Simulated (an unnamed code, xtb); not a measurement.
Molecule: sum formula TaOF, net charge 0, triplet state. This is an excited triplet: at this geometry the singlet lies 0.24 eV lower at RI-MP2/CBS(def2-TZVPPD,def2-QZVPPD)+[CCSD(T)-MP2]/def2-TZVPPD. SMILES: [O]=[Ta][F]

Atoms: Ta1, O2, F3. Bonds: Ta1-O2, Ta1-F3.

Optimised bond lengths (Å) and angles (degrees) at several levels: GFN1-xTB with xtb; GFN2-xTB with xtb; HF/def2-TZVP with the unnamed code; PBE/def2-TZVP with the unnamed code; r2SCAN/def2-TZVP with the unnamed code; B3LYP-D3(BJ)/def2-TZVP with the unnamed code; PBE0/def2-TZVP with the unnamed code.

```json
[
 {"coordinate": "Ta1-O2", "GFN1-xTB": "1.699", "GFN2-xTB": "1.735", "HF/def2-TZVP": "?", "PBE/def2-TZVP": "1.724", "r2SCAN/def2-TZVP": "1.717", "B3LYP-D3(BJ)/def2-TZVP": "1.719", "PBE0/def2-TZVP": "1.707"},
 {"coordinate": "Ta1-F3", "GFN1-xTB": "1.803", "GFN2-xTB": "1.800", "HF/def2-TZVP": "1.903", "PBE/def2-TZVP": "1.901", "r2SCAN/def2-TZVP": "1.892", "B3LYP-D3(BJ)/def2-TZVP": "1.903", "PBE0/def2-TZVP": "1.890"},
 {"coordinate": "O2-Ta1-F3", "GFN1-xTB": "180.0", "GFN2-xTB": "180.0", "HF/def2-TZVP": "?", "PBE/def2-TZVP": "115.7", "r2SCAN/def2-TZVP": "116.5", "B3LYP-D3(BJ)/def2-TZVP": "118.3", "PBE0/def2-TZVP": "117.4"}
]
```

### Question
Complete the blanks.

### Answer

- Ta1-O2, HF/def2-TZVP: 1.700
- O2-Ta1-F3, HF/def2-TZVP: 124.1
